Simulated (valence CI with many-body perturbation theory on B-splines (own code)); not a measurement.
**Which ion has this spectrum?**

A relativistic CI+MBPT calculation for an atom or ion with 49 electrons gives these levels (cm⁻¹):

```tsv
J	Parity	E	g
9/2	odd	0	0.82
3/2	odd	82423	0.82
5/2	odd	136945	0.82
11/2	odd	341844	0.98
9/2	odd	382416	0.98
13/2	odd	414229	0.99
5/2	odd	415925	1.00
3/2	odd	419217	1.23
7/2	odd	419237	0.98
15/2	odd	450610	1.00
7/2	odd	459517	1.06
5/2	odd	480020	1.07
1/2	odd	480597	0.21
3/2	odd	481370	1.03
```

The energies are calculated, and their last digits are not significant.

Which is it?
A. Rg62+
B. Cn63+
C. Nh64+
D. Mt60+

B. Cn63+, ground level (4f5/2^3) J=9/2.

Timing: the run behind this needed 84 s of wall time on one thread of Intel Xeon at 2.3 GHz. The host was shared with other jobs.
